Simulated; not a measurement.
Consider the substitution at a C–Ge bond: `C=[CH][GeH]1[CH2][CH2]1` + `CBO` → `C=COBC` + `[CH2]1[CH2][GeH2]1`.

Gas-phase electronic energies from the program, PBE0-D4/def2-TZVP geometries. CCSD(T)/CBS adds triple-zeta CCSD(T) − MP2 to the extrapolated MP2 energy (def2 sets, frozen cores). DFT in def2-TZVPP. B3LYP here is the variant with VWN-RPA as its local correlation; programs differ in this. For Ge outer-core shells are correlated without core-valence functions, which leaves a few kJ/mol of doubt a bond. Scalar relativity is left out up to krypton. One conformer a species, not always the lowest.

Task: Is it downhill or uphill in electronic energy at CCSD(T)/CBS, and by how much? (An estimate is asked.)

Result: The calculation gave: Uphill: ΔE = +15.3 kcal/mol.

Task: What do these levels give: PBE-D4, B3LYP-D4, ωB97X-V, B2PLYP, PBE, PBE0, MP2/def2-TZVPP, SCS-MP2/def2-TZVPP, HF/def2-QZVPP, MP2/def2-QZVPP, SCS-MP2/def2-QZVPP, CCSD/CBS(def2)? (An estimate is asked.)

Result: The calculation gave: PBE-D4 12.8, B3LYP-D4 12.7, ωB97X-V 12.8, B2PLYP 14.0, PBE 12.7, PBE0 13.1, MP2/def2-TZVPP 17.0, SCS-MP2/def2-TZVPP 16.0, HF/def2-QZVPP 12.2, MP2/def2-QZVPP 16.9, SCS-MP2/def2-QZVPP 15.9, CCSD/CBS(def2) 15.1 kcal/mol.

Largest T1 diagnostic among the species: 0.013.

In def2-TZVPP, CCSD(T) changes the Hartree–Fock value by +2.8 kcal/mol (the triples alone add +0.2 kcal/mol) and MP2 changes it by +4.5 kcal/mol.

Wall times of runs on species here (8 to 13 atoms): PBE-D4/def2-TZVPP single point (4 runs), 1.3 to 3 s each on 2 to 4 threads, plus one NVIDIA H100 GPU for one of the runs; PBE0-D4/def2-TZVP vibrational analysis (2 runs), 39 s to 2.1 min each on 2 threads. They ran on AMD EPYC 7R13 or Arm Neoverse V1 (where recorded). Some hosts and some GPUs were shared, so the times are rough. The program was a development build.
